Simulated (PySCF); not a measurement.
# Ionisation energy of Po⁷³⁺ by level of theory

Po⁷³⁺ [Ne] 3s1 [3s1/2^1, M_J = 1/2] → Po⁷⁴⁺ [Ne], as a difference of total energies. All numbers are calculated (PySCF 2.14, the two-component X2C-1e Hamiltonian, in an even-tempered Gaussian basis (17 s from 28 bohr⁻², ratio 2.4; 14 p from 36 bohr⁻², ratio 2.4; 4 d from 110 bohr⁻², ratio 2.6; 4 f from 170 bohr⁻², ratio 2.6)). Correlated levels: 1s2 frozen; the 46 highest virtual spinors dropped. "Screened" scales the spin-orbit matrix elements by Boettger's factors to mimic the two-electron term; Breit and QED terms are absent.

```tsv
method	ionisation energy (eV)
GHF (spin-free)	9718.7
GMP2 (spin-free)	9719.5
GHF (screened spin-orbit)	9717.2
GMP2 (screened spin-orbit)	9718.1
```

Breit and QED terms and the two-electron picture change are absent.

For comparison: 9710 ± 90 eV (theoretical estimate listed by NIST; NIST Atomic Spectra Database, ionization energies).
